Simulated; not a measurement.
## Nudged elastic band run: C₂H₁₀AlNOSi

The input (input.yaml):

```yaml
crystal:
  periodic: [false, false, false]
  atoms:
    - { symbol: "N", position_ang: [1.44109, 1.111169, 0.586747] }
    - { symbol: C, position_ang: [1.974683, -0.182503, 0.016227] }
    - { symbol: Si, position_ang: [0.677297, -0.826966, -1.180036] }
    - { symbol: C, position_ang: [-0.943649, -0.912708, -0.186483] }
    - { symbol: O, position_ang: [-1.055631, 0.200416, 0.752484] }
    - { symbol: Al, position_ang: [-2.429967, 1.19587, 0.628853] }
    - { symbol: H, position_ang: [0.435168, 0.853165, 0.867345] }
    - { symbol: H, position_ang: [1.942829, 1.237393, 1.506795] }
    - { symbol: H, position_ang: [2.173549, -0.954841, 0.783979] }
    - { symbol: H, position_ang: [2.936174, 0.004687, -0.489494] }
    - { symbol: H, position_ang: [0.994972, -2.146759, -1.676247] }
    - { symbol: H, position_ang: [0.513106, 0.068342, -2.300909] }
    - { symbol: H, position_ang: [-1.813084, -0.977979, -0.871001] }
    - { symbol: H, position_ang: [-0.949932, -1.857744, 0.394021] }
    - { symbol: H, position_ang: [-2.460044, 2.319282, 1.610965] }
    - { symbol: H, position_ang: [-3.459661, 0.846674, -0.398845] }
basis:
  gaussian: { orbitals: STO-3G }
hamiltonian:
  xc: pbe0
neb:
  order_check: false
  images: 7
  f_tol: 0.05
  max_iterations: 41
  final_atoms:
    - { symbol: "N", position_ang: [1.57417923, 0.90165129, 0.9738561] }
    - { symbol: C, position_ang: [1.99405033, -0.35118131, 0.22522695] }
    - { symbol: Si, position_ang: [0.79845946, -0.82708071, -1.1575857] }
    - { symbol: C, position_ang: [-0.92916874, -0.72660259, -0.37362201] }
    - { symbol: O, position_ang: [-1.01023595, 0.45552438, 0.47885351] }
    - { symbol: Al, position_ang: [-2.5475012, 1.09751809, 0.81584594] }
    - { symbol: H, position_ang: [0.49665922, 0.83091855, 0.95923691] }
    - { symbol: H, position_ang: [1.74072839, 1.67431019, 0.26851351] }
    - { symbol: H, position_ang: [2.03114273, -1.17413993, 0.95764341] }
    - { symbol: H, position_ang: [3.02176591, -0.22398849, -0.14753025] }
    - { symbol: H, position_ang: [1.00701791, -2.16168254, -1.67423844] }
    - { symbol: H, position_ang: [0.87782781, 0.11462793, -2.2505617] }
    - { symbol: H, position_ang: [-1.71923298, -0.73826972, -1.15134915] }
    - { symbol: H, position_ang: [-1.09511523, -1.64129973, 0.23274802] }
    - { symbol: H, position_ang: [-2.5290103, 2.27418488, 1.73371036] }
    - { symbol: H, position_ang: [-3.73466658, 0.47300772, 0.15365355] }
  initial_path:
    images:
      - { positions_ang: [[1.44109, 1.111169, 0.586747], [1.974683, -0.182503, 0.016227], [0.677297, -0.826966, -1.180036], [-0.943649, -0.912708, -0.186483], [-1.055631, 0.200416, 0.752484], [-2.429967, 1.19587, 0.628853], [0.435168, 0.853165, 0.867345], [1.942829, 1.237393, 1.506795], [2.173549, -0.954841, 0.783979], [2.936174, 0.004687, -0.489494], [0.994972, -2.146759, -1.676247], [0.513106, 0.068342, -2.300909], [-1.813084, -0.977979, -0.871001], [-0.949932, -1.857744, 0.394021], [-2.460044, 2.319282, 1.610965], [-3.459661, 0.846674, -0.398845]] }
      - { positions_ang: [[1.57186404, 1.08413467, 0.58500468], [1.98514367, -0.22735711, 0.06426536], [0.6790491, -0.81945139, -1.15378523], [-0.93782785, -0.83689683, -0.22326411], [-1.10478637, 0.33477958, 0.53045944], [-2.5564993, 1.13762991, 0.63074092], [0.56813929, 0.9811757, 0.820161], [2.17914565, 1.29799022, 1.30740172], [2.10418384, -0.96249241, 0.87621572], [2.95702484, -0.13602376, -0.420298], [0.97151335, -2.15970785, -1.62000689], [0.60204054, 0.07133858, -2.27994191], [-1.80058316, -0.98886047, -0.92301042], [-0.97284254, -1.68842818, 0.45508402], [-2.62154755, 1.96753585, 1.76503794], [-3.64711757, 0.92213149, -0.36966325]] }
      - { positions_ang: [[1.70263808, 1.05710034, 0.58326236], [1.99560434, -0.27221122, 0.11230373], [0.68080121, -0.81193679, -1.12753447], [-0.9320067, -0.76108566, -0.26004521], [-1.15394173, 0.46914317, 0.30843489], [-2.68303159, 1.07938981, 0.63262885], [0.70111058, 1.1091864, 0.772977], [2.4154623, 1.35858745, 1.10800844], [2.03481869, -0.97014381, 0.96845244], [2.97787567, -0.27673453, -0.35110199], [0.9480547, -2.17265671, -1.56376679], [0.69097509, 0.07433516, -2.25897481], [-1.78808232, -0.99974193, -0.97501984], [-0.99575308, -1.51911237, 0.51614704], [-2.78305109, 1.61578969, 1.91911087], [-3.83457413, 0.99758898, -0.3404815]] }
      - { positions_ang: [[1.83341211, 1.03006601, 0.58152004], [2.00606501, -0.31706533, 0.16034209], [0.68255331, -0.80442218, -1.1012837], [-0.92618555, -0.68527449, -0.29682632], [-1.2030971, 0.60350675, 0.08641033], [-2.80956389, 1.02114972, 0.63451677], [0.83408186, 1.2371971, 0.725793], [2.65177896, 1.41918467, 0.90861516], [1.96545353, -0.97779522, 1.06068915], [2.99872651, -0.41744529, -0.28190599], [0.92459605, -2.18560556, -1.50752668], [0.77990963, 0.07733174, -2.23800772], [-1.77558148, -1.0106234, -1.02702927], [-1.01866363, -1.34979655, 0.57721006], [-2.94455464, 1.26404354, 2.07318381], [-4.0220307, 1.07304648, -0.31129976]] }
      - { positions_ang: [[1.96418615, 1.00303168, 0.57977773], [2.01652568, -0.36191944, 0.20838046], [0.68430542, -0.79690757, -1.07503294], [-0.92036439, -0.60946332, -0.33360742], [-1.25225247, 0.73787034, -0.13561423], [-2.93609619, 0.96290963, 0.6364047], [0.96705315, 1.36520781, 0.678609], [2.88809561, 1.4797819, 0.70922188], [1.89608838, -0.98544662, 1.15292587], [3.01957735, -0.55815605, -0.21270998], [0.90113741, -2.19855441, -1.45128657], [0.86884418, 0.08032832, -2.21704062], [-1.76308064, -1.02150487, -1.07903869], [-1.04157417, -1.18048073, 0.63827309], [-3.10605819, 0.91229738, 2.22725674], [-4.20948726, 1.14850397, -0.28211801]] }
      - { positions_ang: [[1.86668442, 0.97768658, 0.67829732], [2.01090684, -0.3592349, 0.21259208], [0.71284393, -0.80445086, -1.09567113], [-0.92256548, -0.63874814, -0.34361107], [-1.19174834, 0.66728385, 0.01800271], [-2.83894744, 0.99656174, 0.68126501], [0.84945467, 1.23163549, 0.74876598], [2.60125381, 1.52841397, 0.59904479], [1.92985197, -1.03261995, 1.10410526], [3.02012449, -0.47461416, -0.19641505], [0.92760753, -2.18933645, -1.50702454], [0.87109008, 0.08890322, -2.22542089], [-1.75211873, -0.95069608, -1.0971163], [-1.05495944, -1.29568548, 0.53689182], [-2.96179622, 1.25276926, 2.10387015], [-4.09078209, 0.97962991, -0.17317512]] }
      - { positions_ang: [[1.76918269, 0.95234148, 0.77681691], [2.005288, -0.35655037, 0.2168037], [0.74138244, -0.81199414, -1.11630932], [-0.92476657, -0.66803295, -0.35361472], [-1.13124421, 0.59669736, 0.17161964], [-2.74179869, 1.03021386, 0.72612532], [0.73185618, 1.09806318, 0.81892295], [2.314412, 1.57704605, 0.4888677], [1.96361555, -1.07979328, 1.05528464], [3.02067163, -0.39107227, -0.18012012], [0.95407766, -2.18011848, -1.56276251], [0.87333599, 0.09747812, -2.23380116], [-1.74115681, -0.87988729, -1.11519392], [-1.0683447, -1.41089023, 0.43551055], [-2.81753424, 1.59324113, 1.98048355], [-3.97207692, 0.81075584, -0.06423223]] }
      - { positions_ang: [[1.67168096, 0.92699639, 0.8753365], [1.99966917, -0.35386584, 0.22101533], [0.76992095, -0.81953743, -1.13694751], [-0.92696766, -0.69731777, -0.36361836], [-1.07074008, 0.52611087, 0.32523658], [-2.64464994, 1.06386597, 0.77098563], [0.6142577, 0.96449086, 0.88907993], [2.0275702, 1.62567812, 0.3786906], [1.99737914, -1.1269666, 1.00646402], [3.02121877, -0.30753038, -0.16382519], [0.98054778, -2.17090051, -1.61850047], [0.8755819, 0.10605303, -2.24218143], [-1.7301949, -0.80907851, -1.13327154], [-1.08172997, -1.52609498, 0.33412929], [-2.67327227, 1.93371301, 1.85709696], [-3.85337175, 0.64188178, 0.04471066]] }
      - { positions_ang: [[1.57417923, 0.90165129, 0.9738561], [1.99405033, -0.35118131, 0.22522695], [0.79845946, -0.82708071, -1.1575857], [-0.92916874, -0.72660259, -0.37362201], [-1.01023595, 0.45552438, 0.47885351], [-2.5475012, 1.09751809, 0.81584594], [0.49665922, 0.83091855, 0.95923691], [1.74072839, 1.67431019, 0.26851351], [2.03114273, -1.17413993, 0.95764341], [3.02176591, -0.22398849, -0.14753025], [1.00701791, -2.16168254, -1.67423844], [0.87782781, 0.11462793, -2.2505617], [-1.71923298, -0.73826972, -1.15134915], [-1.09511523, -1.64129973, 0.23274802], [-2.5290103, 2.27418488, 1.73371036], [-3.73466658, 0.47300772, 0.15365355]] }
```

Run as:

```bash
$ dft run input.yaml --threads 1 --pin off --max-ram 2048MiB --backend cpu --events-out ev --progress --plain --runs-dir out
```

Output, in part (warnings, iteration lines, the closing report on the highest movable image, with atoms numbered from 0):

```
NEB end point (image 0): max|allowed force component| = 6.886e-3 eV/Å (the criterion of neb.relax_end_points is 1.000e-2)
NEB end point (image 8): max|allowed force component| = 3.922e-3 eV/Å (the criterion of neb.relax_end_points is 1.000e-2)
NEB iter   1: max|band force component| = 9.452e0 eV/Å  barrier→ = 2.4058 eV  barrier← = 2.3789 eV  Δτ_max = 0.2000 Å  (196 SCF iters)
NEB iter   2: max|band force component| = 2.074e0 eV/Å  barrier→ = 1.1969 eV  barrier← = 1.1700 eV  Δτ_max = 0.2000 Å  (177 SCF iters)
NEB iter   3: max|band force component| = 1.346e0 eV/Å  barrier→ = 0.8691 eV  barrier← = 0.8422 eV  Δτ_max = 0.2000 Å  (184 SCF iters)
NEB iter   4: max|band force component| = 1.002e0 eV/Å  barrier→ = 0.7365 eV  barrier← = 0.7095 eV  Δτ_max = 0.2000 Å  (183 SCF iters)
NEB iter   5: max|band force component| = 7.976e-1 eV/Å  barrier→ = 0.5823 eV  barrier← = 0.5554 eV  Δτ_max = 0.2000 Å  (175 SCF iters)
NEB iter   6: max|band force component| = 8.448e-1 eV/Å  barrier→ = 0.5050 eV  barrier← = 0.4780 eV  CI = image 4  Δτ_max = 0.1975 Å  (171 SCF iters)
NEB iter   7: max|band force component| = 4.775e-1 eV/Å  barrier→ = 0.6003 eV  barrier← = 0.5734 eV  CI = image 4  Δτ_max = 0.1153 Å  (172 SCF iters)
NEB iter   8: max|band force component| = 2.808e-1 eV/Å  barrier→ = 0.5882 eV  barrier← = 0.5612 eV  CI = image 4  Δτ_max = 0.1992 Å  (173 SCF iters)
NEB iter   9: max|band force component| = 2.937e-1 eV/Å  barrier→ = 0.5365 eV  barrier← = 0.5096 eV  CI = image 4  Δτ_max = 0.1994 Å  (167 SCF iters)
NEB iter  10: max|band force component| = 2.175e-1 eV/Å  barrier→ = 0.5061 eV  barrier← = 0.4792 eV  CI = image 4  Δτ_max = 0.1997 Å  (167 SCF iters)
NEB iter  11: max|band force component| = 2.322e-1 eV/Å  barrier→ = 0.4858 eV  barrier← = 0.4588 eV  CI = image 4  Δτ_max = 0.0998 Å  (172 SCF iters)
NEB iter  12: max|band force component| = 4.194e-1 eV/Å  barrier→ = 0.4789 eV  barrier← = 0.4520 eV  CI = image 4  Δτ_max = 0.0502 Å  (170 SCF iters)
NEB iter  13: max|band force component| = 1.950e-1 eV/Å  barrier→ = 0.4714 eV  barrier← = 0.4444 eV  CI = image 4  Δτ_max = 0.1001 Å  (169 SCF iters)
NEB iter  14: max|band force component| = 1.180e-1 eV/Å  barrier→ = 0.4590 eV  barrier← = 0.4321 eV  CI = image 4  Δτ_max = 0.1999 Å  (170 SCF iters)
NEB iter  15: max|band force component| = 2.673e-1 eV/Å  barrier→ = 0.4480 eV  barrier← = 0.4211 eV  CI = image 4  Δτ_max = 0.0769 Å  (170 SCF iters)
NEB iter  16: max|band force component| = 1.371e-1 eV/Å  barrier→ = 0.4448 eV  barrier← = 0.4178 eV  CI = image 4  Δτ_max = 0.0744 Å  (176 SCF iters)
NEB iter  17: max|band force component| = 6.243e-2 eV/Å  barrier→ = 0.4428 eV  barrier← = 0.4159 eV  CI = image 4  Δτ_max = 0.0337 Å  (165 SCF iters)
NEB iter  18: max|band force component| = 3.803e-2 eV/Å  barrier→ = 0.4417 eV  barrier← = 0.4148 eV  CI = image 4  Δτ_max = 0.0000 Å  (336 SCF iters)
Total energy: -19992.13603863 eV, -734.6974482631 hartree
Atom 0 at     1.459373     0.658484     0.976083 Å, force     0.004848     0.002304     0.002958 eV/Å
Atom 1 at     2.068000    -0.273412     0.044676 Å, force     0.003674     0.000022    -0.000714 eV/Å
Atom 2 at     0.721123    -0.824074    -1.157080 Å, force    -0.003953     0.010435    -0.011180 eV/Å
Atom 3 at    -0.939227    -0.766109    -0.234722 Å, force    -0.025010    -0.008550     0.005286 eV/Å
Atom 4 at    -1.078891     0.499957     0.475166 Å, force     0.032041    -0.001096     0.015114 eV/Å
Atom 5 at    -2.604802     1.231528     0.568119 Å, force    -0.019729     0.003339    -0.002809 eV/Å
Atom 6 at     0.420555     0.784590     0.943969 Å, force     0.007558    -0.004940    -0.000582 eV/Å
Atom 7 at     2.057104     1.224003     1.587575 Å, force    -0.000204     0.006101    -0.002995 eV/Å
Atom 8 at     2.510259    -1.167970     0.537302 Å, force     0.001684    -0.004635    -0.001635 eV/Å
Atom 9 at     2.900439     0.177310    -0.534327 Å, force    -0.004016     0.001327     0.003202 eV/Å
Atom 10 at     0.936520    -2.165395    -1.650764 Å, force     0.000274    -0.000788     0.004500 eV/Å
Atom 11 at     0.645242     0.072082    -2.287784 Å, force     0.003862    -0.002885    -0.004080 eV/Å
Atom 12 at    -1.779506    -0.949198    -0.934346 Å, force     0.000064    -0.001938    -0.001897 eV/Å
Atom 13 at    -0.969460    -1.601030     0.495515 Å, force    -0.001078     0.000144     0.000979 eV/Å
Atom 14 at    -2.616906     2.510040     1.338114 Å, force    -0.005454    -0.000364     0.004127 eV/Å
Atom 15 at    -3.752922     0.566692    -0.123096 Å, force     0.005439     0.001524    -0.010273 eV/Å
Dipole moment:    -0.409954    -0.043736    -0.104833 e Å
```

It converged. A vibrational analysis at the climbing image gives one clearly imaginary mode, 596i cm⁻¹: a first-order saddle point. Limits of this set-up: minimal basis.

Final band (atoms are numbered from 1 in the order of the input):

| image | path coordinate (Å) | energy (eV) | height of N1 over the plane of its neighbours (Å) |
| --- | --- | --- | --- |
| 0 | 0.00 | 0.00 | 0.49 |
| 1 | 0.38 | 0.01 | 0.48 |
| 2 | 0.75 | 0.03 | 0.47 |
| 3 | 1.13 | 0.19 | 0.33 |
| 4 | 1.51 | 0.44 | -0.03 |
| 5 | 2.13 | 0.13 | -0.47 |
| 6 | 2.75 | 0.08 | -0.50 |
| 7 | 3.37 | 0.03 | -0.51 |
| 8 | 3.99 | 0.03 | -0.52 |

Run time: 9.1 min on 1 thread of Arm Neoverse V1 (shared host), peak memory 0.14 GiB.
